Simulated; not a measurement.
**Nudged elastic band run: CH$_{7}$NSSi**

Input:

```yaml
crystal:
  periodic: [false, false, false]
  atoms:
    - { symbol: C, position_ang: [-1.016967, 1.087871, -0.220502] }
    - { symbol: Si, position_ang: [0.034827, -0.430966, 0.133035] }
    - { symbol: "N", position_ang: [1.566081, 0.129223, 0.735383] }
    - { symbol: S, position_ang: [0.53019, -1.579581, -1.643723] }
    - { symbol: H, position_ang: [-1.988219, 0.790451, -0.664097] }
    - { symbol: H, position_ang: [-1.229413, 1.655211, 0.710287] }
    - { symbol: H, position_ang: [-0.5013, 1.761843, -0.933677] }
    - { symbol: H, position_ang: [-0.757815, -1.376041, 1.012096] }
    - { symbol: H, position_ang: [1.594051, 0.940015, 1.358295] }
    - { symbol: H, position_ang: [2.296594, -0.545043, 0.974453] }
    - { symbol: H, position_ang: [-0.462828, -2.489984, -1.44095] }
basis:
  gaussian: { orbitals: def2-SVP }
hamiltonian:
  xc: pbe
  dispersion: d4
neb:
  order_check: false
  images: 7
  f_tol: 0.05
  max_iterations: 60
  final_atoms:
    - { symbol: C, position_ang: [-0.9251967, 0.92480002, 0.14848556] }
    - { symbol: Si, position_ang: [0.0478321, -0.39992317, 1.18506633] }
    - { symbol: "N", position_ang: [1.60448704, 0.38222456, 1.14830632] }
    - { symbol: S, position_ang: [0.10711451, -2.0431674, -1.40060455] }
    - { symbol: H, position_ang: [-1.84926895, 0.50206703, -0.2981861] }
    - { symbol: H, position_ang: [-1.2507782, 1.73217315, 0.84266601] }
    - { symbol: H, position_ang: [-0.33026416, 1.40272699, -0.6609491] }
    - { symbol: H, position_ang: [-0.54693872, -1.17242233, -2.22093441] }
    - { symbol: H, position_ang: [1.8645177, 1.21081894, 0.60204158] }
    - { symbol: H, position_ang: [2.40721485, -0.00423244, 1.65062329] }
    - { symbol: H, position_ang: [-1.06351848, -2.59206634, -0.97591495] }
  initial_path:
    images:
      - { positions_ang: [[-1.016967, 1.087871, -0.220502], [0.034827, -0.430966, 0.133035], [1.566081, 0.129223, 0.735383], [0.53019, -1.579581, -1.643723], [-1.988219, 0.790451, -0.664097], [-1.229413, 1.655211, 0.710287], [-0.5013, 1.761843, -0.933677], [-0.757815, -1.376041, 1.012096], [1.594051, 0.940015, 1.358295], [2.296594, -0.545043, 0.974453], [-0.462828, -2.489984, -1.44095]] }
      - { positions_ang: [[-1.01929007, 1.08544786, -0.24614229], [0.00858989, -0.3866815, 0.18327173], [1.5339486, 0.15955594, 0.7586153], [0.49156997, -1.61482342, -1.52226359], [-2.00382739, 0.78513197, -0.67148328], [-1.2321287, 1.72062825, 0.63536764], [-0.51468781, 1.72249048, -0.99796355], [-0.40060794, -1.46513898, 0.87797091], [1.55286902, 0.85654111, 1.47889001], [2.24381235, -0.549042, 0.95152945], [-0.59504692, -2.37111071, -1.42719233]] }
      - { positions_ang: [[-1.02161315, 1.08302472, -0.27178257], [-0.01764723, -0.34239701, 0.23350846], [1.50181621, 0.18988889, 0.7818476], [0.45294993, -1.65006584, -1.40080417], [-2.01943579, 0.77981294, -0.67886957], [-1.23484439, 1.78604551, 0.56044828], [-0.52807563, 1.68313795, -1.0622501], [-0.04340087, -1.55423696, 0.74384582], [1.51168705, 0.77306722, 1.59948501], [2.19103071, -0.55304101, 0.92860589], [-0.72726583, -2.25223742, -1.41343465]] }
      - { positions_ang: [[-1.02393622, 1.08060158, -0.29742286], [-0.04388434, -0.29811251, 0.28374519], [1.46968381, 0.22022183, 0.8050799], [0.4143299, -1.68530826, -1.27934476], [-2.03504418, 0.77449391, -0.68625585], [-1.23756009, 1.85146276, 0.48552892], [-0.54146344, 1.64378543, -1.12653665], [0.31380619, -1.64333494, 0.60972072], [1.47050507, 0.68959334, 1.72008002], [2.13824906, -0.55704001, 0.90568234], [-0.85948475, -2.13336412, -1.39967698]] }
      - { positions_ang: [[-1.0262593, 1.07817843, -0.32306314], [-0.07012146, -0.25382801, 0.33398192], [1.43755142, 0.25055478, 0.8283122], [0.37570986, -1.72055068, -1.15788534], [-2.05065258, 0.76917488, -0.69364213], [-1.24027579, 1.91688001, 0.41060956], [-0.55485126, 1.60443291, -1.1908232], [0.67101325, -1.73243292, 0.47559563], [1.42932309, 0.60611945, 1.84067502], [2.08546742, -0.56103902, 0.88275878], [-0.99170366, -2.01449083, -1.3859193]] }
      - { positions_ang: [[-1.00099365, 1.03983383, -0.20517597], [-0.04063307, -0.2903518, 0.54675302], [1.47928532, 0.28347222, 0.90831073], [0.30856103, -1.80120486, -1.21856514], [-2.00030667, 0.70239792, -0.59477812], [-1.24290139, 1.8707033, 0.51862367], [-0.49870448, 1.55400643, -1.05835467], [0.36652526, -1.59243027, -0.19853688], [1.53812174, 0.75729432, 1.53101666], [2.16590428, -0.42183737, 1.07472491], [-1.00965737, -2.15888471, -1.28341821]] }
      - { positions_ang: [[-0.975728, 1.00148923, -0.08728879], [-0.01114468, -0.32687559, 0.75952413], [1.52101923, 0.31638967, 0.98830926], [0.24141219, -1.88185904, -1.27924494], [-1.94996076, 0.63562096, -0.49591411], [-1.24552699, 1.82452658, 0.62663778], [-0.44255771, 1.50357995, -0.92588615], [0.06203727, -1.45242762, -0.87266939], [1.6469204, 0.90846919, 1.2213583], [2.24634114, -0.28263573, 1.26669104], [-1.02761107, -2.30327858, -1.18091713]] }
      - { positions_ang: [[-0.95046235, 0.96314462, 0.03059839], [0.01834371, -0.36339938, 0.97229523], [1.56275314, 0.34930711, 1.06830779], [0.17426335, -1.96251322, -1.33992474], [-1.89961486, 0.56884399, -0.3970501], [-1.2481526, 1.77834987, 0.73465189], [-0.38641094, 1.45315347, -0.79341762], [-0.24245073, -1.31242498, -1.5468019], [1.75571905, 1.05964406, 0.91169994], [2.32677799, -0.14343408, 1.45865716], [-1.04556478, -2.44767246, -1.07841604]] }
      - { positions_ang: [[-0.9251967, 0.92480002, 0.14848556], [0.0478321, -0.39992317, 1.18506633], [1.60448704, 0.38222456, 1.14830632], [0.10711451, -2.0431674, -1.40060455], [-1.84926895, 0.50206703, -0.2981861], [-1.2507782, 1.73217315, 0.84266601], [-0.33026416, 1.40272699, -0.6609491], [-0.54693872, -1.17242233, -2.22093441], [1.8645177, 1.21081894, 0.60204158], [2.40721485, -0.00423244, 1.65062329], [-1.06351848, -2.59206634, -0.97591495]] }
```

Run as:

```bash
$ dft run input.yaml --threads 2 --pin off --max-ram 3072MiB --backend cpu --events-out ev --progress --plain --runs-dir out
```

Output, in part (warnings, iteration lines, the closing report on the highest movable image, with atoms numbered from 0):

```
NEB end point (image 0): max|allowed force component| = 1.435e-2 eV/Å (the criterion of neb.relax_end_points is 1.000e-2)
NEB end point (image 8): max|allowed force component| = 7.185e-3 eV/Å (the criterion of neb.relax_end_points is 1.000e-2)
NEB iter   1: max|band force component| = 1.363e2 eV/Å  barrier→ = 46.0147 eV  barrier← = 44.0362 eV  Δτ_max = 0.2000 Å  (280 SCF iters)
NEB iter   2: max|band force component| = 4.374e1 eV/Å  barrier→ = 14.1018 eV  barrier← = 12.1233 eV  Δτ_max = 0.2000 Å  (231 SCF iters)
NEB iter   3: max|band force component| = 2.466e1 eV/Å  barrier→ = 8.0980 eV  barrier← = 6.1195 eV  Δτ_max = 0.1980 Å  (235 SCF iters)
NEB iter   4: max|band force component| = 1.044e1 eV/Å  barrier→ = 4.0427 eV  barrier← = 2.0642 eV  Δτ_max = 0.2000 Å  (228 SCF iters)
NEB iter   5: max|band force component| = 5.219e0 eV/Å  barrier→ = 2.7096 eV  barrier← = 0.7312 eV  Δτ_max = 0.2000 Å  (227 SCF iters)
NEB iter   6: max|band force component| = 2.234e0 eV/Å  barrier→ = 2.4460 eV  barrier← = 0.4676 eV  Δτ_max = 0.1981 Å  (218 SCF iters)
NEB iter   7: max|band force component| = 5.996e0 eV/Å  barrier→ = 2.9761 eV  barrier← = 0.9977 eV  Δτ_max = 0.1000 Å  (211 SCF iters)
NEB iter   8: max|band force component| = 3.115e0 eV/Å  barrier→ = 2.3324 eV  barrier← = 0.3539 eV  Δτ_max = 0.1986 Å  (202 SCF iters)
NEB iter   9: max|band force component| = 9.353e-1 eV/Å  barrier→ = 2.4639 eV  barrier← = 0.4854 eV  Δτ_max = 0.1989 Å  (218 SCF iters)
NEB iter  10: max|band force component| = 4.064e0 eV/Å  barrier→ = 2.4581 eV  barrier← = 0.4796 eV  Δτ_max = 0.1019 Å  (215 SCF iters)
NEB iter  11: max|band force component| = 1.094e0 eV/Å  barrier→ = 2.3360 eV  barrier← = 0.3575 eV  Δτ_max = 0.2000 Å  (201 SCF iters)
NEB iter  12: max|band force component| = 3.453e0 eV/Å  barrier→ = 2.4261 eV  barrier← = 0.4477 eV  Δτ_max = 0.1006 Å  (210 SCF iters)
NEB iter  13: max|band force component| = 5.314e-1 eV/Å  barrier→ = 2.1452 eV  barrier← = 0.1667 eV  Δτ_max = 0.1986 Å  (201 SCF iters)
NEB iter  14: max|band force component| = 3.758e-1 eV/Å  barrier→ = 2.0783 eV  barrier← = 0.0998 eV  CI = image 3  Δτ_max = 0.2000 Å  (199 SCF iters)
NEB iter  15: max|band force component| = 4.116e-1 eV/Å  barrier→ = 2.1098 eV  barrier← = 0.1313 eV  CI = image 3  Δτ_max = 0.1002 Å  (200 SCF iters)
NEB iter  16: max|band force component| = 4.366e-1 eV/Å  barrier→ = 2.1190 eV  barrier← = 0.1405 eV  CI = image 3  Δτ_max = 0.0502 Å  (205 SCF iters)
NEB iter  17: max|band force component| = 4.062e-1 eV/Å  barrier→ = 2.1197 eV  barrier← = 0.1413 eV  CI = image 3  Δτ_max = 0.0995 Å  (206 SCF iters)
NEB iter  18: max|band force component| = 3.806e-1 eV/Å  barrier→ = 2.1219 eV  barrier← = 0.1435 eV  CI = image 3  Δτ_max = 0.1976 Å  (204 SCF iters)
NEB iter  19: max|band force component| = 4.609e-1 eV/Å  barrier→ = 2.1346 eV  barrier← = 0.1561 eV  CI = image 3  Δτ_max = 0.1875 Å  (203 SCF iters)
NEB iter  20: max|band force component| = 5.389e-1 eV/Å  barrier→ = 2.1659 eV  barrier← = 0.1874 eV  CI = image 3  Δτ_max = 0.1426 Å  (202 SCF iters)
NEB iter  21: max|band force component| = 4.791e-1 eV/Å  barrier→ = 2.1937 eV  barrier← = 0.2152 eV  CI = image 3  Δτ_max = 0.2000 Å  (201 SCF iters)
NEB iter  22: max|band force component| = 3.589e-1 eV/Å  barrier→ = 2.2498 eV  barrier← = 0.2713 eV  CI = image 3  Δτ_max = 0.2000 Å  (206 SCF iters)
NEB iter  23: max|band force component| = 6.568e-1 eV/Å  barrier→ = 2.2440 eV  barrier← = 0.2655 eV  CI = image 3  Δτ_max = 0.1003 Å  (205 SCF iters)
NEB iter  24: max|band force component| = 2.380e-1 eV/Å  barrier→ = 2.2439 eV  barrier← = 0.2655 eV  CI = image 3  Δτ_max = 0.1761 Å  (203 SCF iters)
NEB iter  25: max|band force component| = 1.562e-1 eV/Å  barrier→ = 2.2401 eV  barrier← = 0.2616 eV  CI = image 3  Δτ_max = 0.1230 Å  (202 SCF iters)
NEB iter  26: max|band force component| = 1.312e-1 eV/Å  barrier→ = 2.2355 eV  barrier← = 0.2570 eV  CI = image 3  Δτ_max = 0.1204 Å  (205 SCF iters)
NEB iter  27: max|band force component| = 1.026e-1 eV/Å  barrier→ = 2.2326 eV  barrier← = 0.2541 eV  CI = image 3  Δτ_max = 0.1985 Å  (200 SCF iters)
NEB iter  28: max|band force component| = 9.433e-2 eV/Å  barrier→ = 2.2318 eV  barrier← = 0.2533 eV  CI = image 3  Δτ_max = 0.1551 Å  (204 SCF iters)
NEB iter  29: max|band force component| = 9.004e-2 eV/Å  barrier→ = 2.2308 eV  barrier← = 0.2523 eV  CI = image 3  Δτ_max = 0.1793 Å  (201 SCF iters)
NEB iter  30: max|band force component| = 9.812e-2 eV/Å  barrier→ = 2.2303 eV  barrier← = 0.2518 eV  CI = image 3  Δτ_max = 0.0897 Å  (201 SCF iters)
NEB iter  31: max|band force component| = 1.122e-1 eV/Å  barrier→ = 2.2300 eV  barrier← = 0.2516 eV  CI = image 3  Δτ_max = 0.0449 Å  (196 SCF iters)
NEB iter  32: max|band force component| = 7.413e-2 eV/Å  barrier→ = 2.2300 eV  barrier← = 0.2515 eV  CI = image 3  Δτ_max = 0.0450 Å  (180 SCF iters)
NEB iter  33: max|band force component| = 5.508e-2 eV/Å  barrier→ = 2.2300 eV  barrier← = 0.2515 eV  CI = image 3  Δτ_max = 0.0450 Å  (182 SCF iters)
NEB iter  34: max|band force component| = 3.322e-2 eV/Å  barrier→ = 2.2299 eV  barrier← = 0.2515 eV  CI = image 3  Δτ_max = 0.0000 Å  (387 SCF iters)
Total energy: -21333.81384125 eV, -784.0031980874 hartree
Atom 0 at    -1.028456     0.970990    -0.153376 Å, force    -0.001500    -0.001232     0.000434 eV/Å
Atom 1 at    -0.052833    -0.393723     0.732269 Å, force    -0.001831    -0.002245     0.000381 eV/Å
Atom 2 at     1.470145     0.295413     1.161322 Å, force     0.003267     0.002685    -0.002219 eV/Å
Atom 3 at     0.373628    -1.875342    -1.498235 Å, force    -0.000569    -0.000546     0.005460 eV/Å
Atom 4 at    -1.951288     0.562999    -0.610979 Å, force     0.001099    -0.000160    -0.000583 eV/Å
Atom 5 at    -1.325257     1.752381     0.577511 Å, force    -0.000128    -0.000417     0.001257 eV/Å
Atom 6 at    -0.423185     1.442731    -0.955009 Å, force     0.001778    -0.000048    -0.000063 eV/Å
Atom 7 at    -0.085371    -1.929969     0.165296 Å, force     0.001494     0.003147    -0.004718 eV/Å
Atom 8 at     1.875350     1.116363     0.702414 Å, force    -0.000409    -0.000779     0.000519 eV/Å
Atom 9 at     2.163530    -0.224093     1.702302 Å, force    -0.002371    -0.000561    -0.000359 eV/Å
Atom 10 at    -0.951062    -1.774751    -1.802917 Å, force    -0.000829     0.000159    -0.000107 eV/Å
Dipole moment:     0.051715     0.417763     0.219242 e Å
```

It converged. Beside the main top the profile has a ripple of under 15 meV (maxima at images 3, 6), which may be a very shallow well or noise. A structure lower than the first end lies on the path between it and the top, so the climb from that side starts below the end, which may itself be a saddle point or a shallow side well. A structure lower than the last end lies on the path between it and the top, so the climb from that side starts below the end, which may itself be a saddle point or a shallow side well. Neighbouring images differ by up to 1.9 eV, so the band resolves the path poorly. A vibrational analysis at the climbing image gives one clearly imaginary mode, 646i cm⁻¹: a first-order saddle point. The orbitals stay closed-shell, which can raise the energy where a bond breaks towards radicals; this wasn't checked here.

Final band (atoms are numbered from 1 in the order of the input):

```csv
image,path coordinate (Å),energy (eV),Si2–S4 (Å),Si2–H8 (Å),S4–H8 (Å)
0,0.00,0.00,2.17,1.51,2.96
1,0.98,-0.01,2.19,1.51,2.99
2,1.97,0.37,2.24,1.48,2.63
3,2.95,2.23,2.71,1.64,1.73
4,5.23,2.00,3.64,2.53,1.38
5,7.51,1.99,3.41,2.40,1.38
6,9.80,2.00,3.58,2.46,1.38
7,12.08,1.97,3.09,3.25,1.36
8,14.37,1.98,3.06,3.54,1.36
```

The run took 5.3 min on 2 threads of Arm Neoverse V2 (shared host), peak memory 0.14 GiB.
